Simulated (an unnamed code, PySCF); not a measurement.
This PySCF input computes a CCSD(T)/cc-pVDZ energy:

```python
from pyscf import gto, scf, mp, cc as ccmod

mol = gto.M(
    atom='''
    B     0.31842589   -0.56037109   -0.14305916
    F     0.23682574    0.07215484    1.09084122
    F    -0.41372902    0.23916243   -1.01136391
    ''',
    basis='cc-pvdz',
    charge=-1,
    spin=0,
    verbose=4,
)

mf = scf.RHF(mol)
mf.conv_tol = 1e-10
mf.max_cycle = 100
mf.kernel()
mp2 = mp.MP2(mf, frozen=3).run()
cc = ccmod.CCSD(mf, frozen=3)
cc.max_cycle = 100
cc.kernel()
et = cc.ccsd_t()
print(f'E(CCSD(T)) = {cc.e_tot + et:.9f}')
```

Write the same calculation for the unnamed code and say what it gives.


Unnamed-code input:
```yaml
crystal:
  periodic: [false, false, false]
  atoms:
    - {symbol: B, position_ang: [0.31842589, -0.56037109, -0.14305916]}
    - {symbol: F, position_ang: [0.23682574, 0.07215484, 1.09084122]}
    - {symbol: F, position_ang: [-0.41372902, 0.23916243, -1.01136391]}
basis:
  gaussian:
    orbitals: cc-pVDZ
total_charge: -1
magnetization: {spin_polarized: false}
correlation: {method: ccsd_t, electrons: outside_noble_gas}
```
It gives -224.07113 Eh, and PySCF -224.07113 Eh, a difference of 0.00 mEh, from the treatment of integrals.
